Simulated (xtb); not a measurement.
Level of theory: GFN2-xTB (xtb).

```
xtb start.xyz --ohess tight --gfn 2 --chrg 0 --uhf 0 --iterations 400

# start.xyz
7

N      1.496563     0.830248     0.027467
C      0.539899     0.158940     0.101810
C     -0.546798    -0.543993     0.147286
O     -1.653800    -0.130661    -0.544696
H      2.275297     0.445907     0.575388
H     -0.681809    -1.462503     0.696287
H     -1.429353     0.702063    -1.003543
```

Output:

```
[...]

   *** convergence criteria satisfied after 3 iterations ***

         #    Occupation            Energy/Eh            Energy/eV
      -------------------------------------------------------------
         1        2.0000           -0.7042447             -19.1635
       ...           ...                  ...                  ...
         5        2.0000           -0.5484708             -14.9246
         6        2.0000           -0.5398376             -14.6897
         7        2.0000           -0.5155647             -14.0292
         8        2.0000           -0.4871316             -13.2555
         9        2.0000           -0.4704296             -12.8010
        10        2.0000           -0.4607860             -12.5386
        11        2.0000           -0.3566658              -9.7054 (HOMO)
        12                         -0.2461542              -6.6982 (LUMO)
        13                         -0.1724930              -4.6938
        14                          0.0683621               1.8602
        15                          0.1154450               3.1414
        16                          0.1886820               5.1343
       ...                                ...                  ...
        19                          1.0619755              28.8978
      -------------------------------------------------------------
                  HL-Gap            0.1105115 Eh            3.0072 eV
             Fermi-level           -0.3014100 Eh           -8.2018 eV


         :::::::::::::::::::::::::::::::::::::::::::::::::::::
         ::                     SUMMARY                     ::
         :::::::::::::::::::::::::::::::::::::::::::::::::::::
         :: total energy             -12.716720102772 Eh    ::
         :: gradient norm              0.000248052714 Eh/a0 ::
         :: HOMO-LUMO gap              3.007172274126 eV    ::
         ::.................................................::
         :: SCC energy               -12.897129463738 Eh    ::
         :: -> isotropic ES            0.025571825016 Eh    ::
         :: -> anisotropic ES          0.003253877132 Eh    ::
         :: -> anisotropic XC          0.009652392818 Eh    ::
         :: -> dispersion             -0.002522940761 Eh    ::
         :: repulsion energy           0.180409360966 Eh    ::
         :: add. restraining           0.000000000000 Eh    ::
         :: total charge               0.000000000000 e     ::
         :::::::::::::::::::::::::::::::::::::::::::::::::::::

           -------------------------------------------------
          |                Numerical Hessian                |
           -------------------------------------------------
step length          :   0.00500
SCC accuracy         :   0.30000
Hessian scale factor :   1.00000
frozen atoms in %    :   0.00000    0
RMS gradient         :   0.00025
estimated CPU  time      0.00 min
estimated wall time      0.00 min

writing file <hessian>.

 projected vibrational frequencies (cm⁻¹)
eigval :       -0.00    -0.00     0.00     0.00     0.00     0.00
eigval :      196.11   279.11   362.09   571.37   605.76   836.10
eigval :      985.51  1093.25  1118.17  1227.38  1402.79  2197.04
eigval :     3086.92  3294.56  3558.66
           -------------------------------------------------
          |                Property Printout                |
           -------------------------------------------------

    * Orbital Energies and Occupations

         #    Occupation            Energy/Eh            Energy/eV
      -------------------------------------------------------------
         1        2.0000           -0.7042447             -19.1635
         2        2.0000           -0.6549885             -17.8231
         3        2.0000           -0.6315632             -17.1857
         4        2.0000           -0.5986224             -16.2893
         5        2.0000           -0.5484708             -14.9246
         6        2.0000           -0.5398377             -14.6897
         7        2.0000           -0.5155647             -14.0292
         8        2.0000           -0.4871316             -13.2555
         9        2.0000           -0.4704296             -12.8010
        10        2.0000           -0.4607860             -12.5386
        11        2.0000           -0.3566658              -9.7054 (HOMO)
        12                         -0.2461542              -6.6982 (LUMO)
        13                         -0.1724930              -4.6938
        14                          0.0683621               1.8602
        15                          0.1154450               3.1414
        16                          0.1886820               5.1343
        17                          0.2602829               7.0827
        18                          0.3975196              10.8171
        19                          1.0619755              28.8978
      -------------------------------------------------------------
                  HL-Gap            0.1105116 Eh            3.0072 eV
             Fermi-level           -0.3014100 Eh           -8.2018 eV

     #   Z          covCN         q      C6AA      α(0)
     1   7 N        1.771    -0.246    27.239     7.728
     2   6 C        1.892     0.060    29.586     8.785
     3   6 C        2.760     0.044    26.995     8.508
     4   8 O        1.658    -0.390    20.658     6.136
     5   1 H        0.860     0.169     1.279     1.772
     6   1 H        0.926     0.073     2.054     2.241
     7   1 H        0.805     0.290     0.751     1.361

 Mol. C6AA /au·bohr⁶  :        564.896101
 Mol. C8AA /au·bohr⁸  :      12943.305302
 Mol. α(0) /au        :         36.531065

Wiberg/Mayer (AO) data.
largest (>0.10) Wiberg bond orders for each atom

 ---------------------------------------------------------------------------
     #   Z sym  total        # sym  WBO       # sym  WBO       # sym  WBO
 ---------------------------------------------------------------------------
     1   7 N    3.207 --     2 C    2.046     5 H    0.916     3 C    0.158
     2   6 C    3.917 --     1 N    2.046     3 C    1.754
     3   6 C    3.909 --     2 C    1.754     4 O    1.024     6 H    0.926
                             1 N    0.158
     4   8 O    2.082 --     3 C    1.024     7 H    0.901
     5   1 H    0.971 --     1 N    0.916
     6   1 H    0.995 --     3 C    0.926
     7   1 H    0.916 --     4 O    0.901
 ---------------------------------------------------------------------------

Topologies differ in total number of bonds
Writing topology from bond orders to xtbtopo.mol

molecular dipole:
                 x           y           z       tot (Debye)
 q only:        0.378       0.114      -0.198
   full:        0.497       0.046      -0.448       1.704
molecular quadrupole (traceless):
                xx          xy          yy          xz          yz          zz
 q only:       -0.411      -1.720       0.430      -1.033      -2.350      -0.019
  q+dip:        0.289      -1.933       0.577      -2.544      -3.706      -0.866
   full:       -0.402      -2.979       0.637      -2.384      -4.286      -0.235

           -------------------------------------------------
          |                Geometry Summary                 |
           -------------------------------------------------

      molecular mass/u    :       57.0514022
   center of mass at/Å    :       -0.0936036       0.0412503       0.0340759
  moments of inertia/u·Å² :        0.1017389E+02   0.1112755E+03   0.1200643E+03
rotational constants/cm⁻¹ :        0.1656951E+01   0.1514946E+00   0.1404051E+00

 * 5 selected distances

     #   Z          #   Z                                           value/Å
     1   7 N        2   6 C                                       1.2209763
     2   6 C        3   6 C                                       1.3019086
     3   6 C        4   8 O                                       1.3792550 (max)
     3   6 C        6   1 H                                       1.0788095
     4   8 O        7   1 H                                       0.9627173 (min)

 * 5 distinct bonds (by element types)

   Z      Z             #   av. dist./Å        max./Å        min./Å
   1 H    6 C           1     1.0788095     1.0788095     1.0788095
   6 C    6 C           1     1.3019086     1.3019086     1.3019086
   6 C    7 N           1     1.2209763     1.2209763     1.2209763
   1 H    8 O           1     0.9627173     0.9627173     0.9627173
   6 C    8 O           1     1.3792550     1.3792550     1.3792550

           -------------------------------------------------
          |               Frequency Printout                |
           -------------------------------------------------
 projected vibrational frequencies (cm⁻¹)
Molecule has no symmetry elements
It seems to be the C1 point group
eigval :       -0.00    -0.00     0.00     0.00     0.00     0.00
eigval :      196.11   279.11   362.09   571.37   605.76   836.10
eigval :      985.51  1093.25  1118.17  1227.38  1402.79  2197.04
eigval :     3086.92  3294.56  3558.66
 reduced masses (amu)
   1: 12.46   2: 11.77   3: 12.68   4: 13.32   5: 12.27   6: 11.13   7: 11.94   8: 10.35
   9:  4.74  10:  7.63  11:  8.36  12:  2.26  13: 10.33  14:  6.18  15:  2.63  16:  4.65
  17: 10.67  18: 12.24  19:  1.80  20:  1.87  21:  1.87
 IR intensities (km·mol⁻¹)
   1:  1.02   2:  1.06   3:  1.12   4:  0.10   5:  1.62   6:  5.51   7:  7.28   8: 19.24
   9:152.33  10: 34.51  11: 26.07  12: 63.48  13:280.42  14: 91.96  15: 49.79  16:  0.26
  17:285.07  18:241.79  19:  6.48  20: 24.29  21: 12.34
 Raman intensities (Ä⁴*amu⁻¹)
   1:  0.00   2:  0.00   3:  0.00   4:  0.00   5:  0.00   6:  0.00   7:  0.00   8:  0.00
   9:  0.00  10:  0.00  11:  0.00  12:  0.00  13:  0.00  14:  0.00  15:  0.00  16:  0.00
  17:  0.00  18:  0.00  19:  0.00  20:  0.00  21:  0.00
 output can be read by thermo (or use thermo option).
 writing <g98.out> molden fake output.
 recommended (thermochemical) frequency scaling factor: 1.0
           -------------------------------------------------
          |             Thermodynamic Functions             |
           -------------------------------------------------

c1  symmetry found (for desy threshold:  0.10E+00) used in thermo

          ...................................................
          :                      SETUP                      :
          :.................................................:
          :  # frequencies                          15      :
          :  # imaginary freq.                       0      :
          :  linear?                             false      :
          :  only rotor calc.                    false      :
          :  symmetry                               c1      :
          :  rotational number                       1      :
          :  scaling factor                  1.0000000      :
          :  rotor cutoff                   50.0000000 cm⁻¹ :
          :  imag. cutoff                  -20.0000000 cm⁻¹ :
          :.................................................:

    mode    ω/cm⁻¹     T·S(HO)/kcal·mol⁻¹    T·S(FR)/kcal·mol⁻¹   T·S(vib)
   ------------------------------------------------------------------------
       1    196.11    -0.64677 ( 99.58%)    -0.65137 (  0.42%)    -0.64679
       2    279.11    -0.45889 ( 99.90%)    -0.54692 (  0.10%)    -0.45898
   ------------------------------------------------------------------------

   temp. (K)  partition function   enthalpy   heat capacity  entropy
                                   cal/mol     cal/K/mol   cal/K/mol   J/K/mol
 298.15  VIB   3.14                 1176.064      9.052      6.220
         ROT  0.282E+05              888.752      2.981     23.342
         INT  0.885E+05             2064.816     12.032     29.562
         TR   0.417E+27             1481.254      4.968     38.028
         TOT                        3546.0698    17.0006    67.5898   282.7959

       T/K    H(0)-H(T)+PV         H(T)/Eh          T*S/Eh         G(T)/Eh
   ------------------------------------------------------------------------
    298.15    0.565102E-02    0.530706E-01    0.321141E-01    0.209565E-01
   ------------------------------------------------------------------------

         :::::::::::::::::::::::::::::::::::::::::::::::::::::
         ::                  THERMODYNAMIC                  ::
         :::::::::::::::::::::::::::::::::::::::::::::::::::::
         :: total free energy         -12.695763599988 Eh   ::
         ::.................................................::
         :: total energy              -12.716720102772 Eh   ::
         :: zero point energy           0.047419594142 Eh   ::
         :: G(RRHO) w/o ZPVE           -0.026463091358 Eh   ::
         :: G(RRHO) contrib.            0.020956502784 Eh   ::
         :::::::::::::::::::::::::::::::::::::::::::::::::::::

optimized geometry written to: xtbopt.xyz

           -------------------------------------------------
          | TOTAL ENERGY              -12.716720102772 Eh   |
          | TOTAL ENTHALPY            -12.663649486643 Eh   |
          | TOTAL FREE ENERGY         -12.695763599988 Eh   |
          | GRADIENT NORM               0.000248090456 Eh/α |
          | HOMO-LUMO GAP               3.007173424589 eV   |
           -------------------------------------------------

------------------------------------------------------------------------
```

Cost: roughly 0.17 core-seconds.
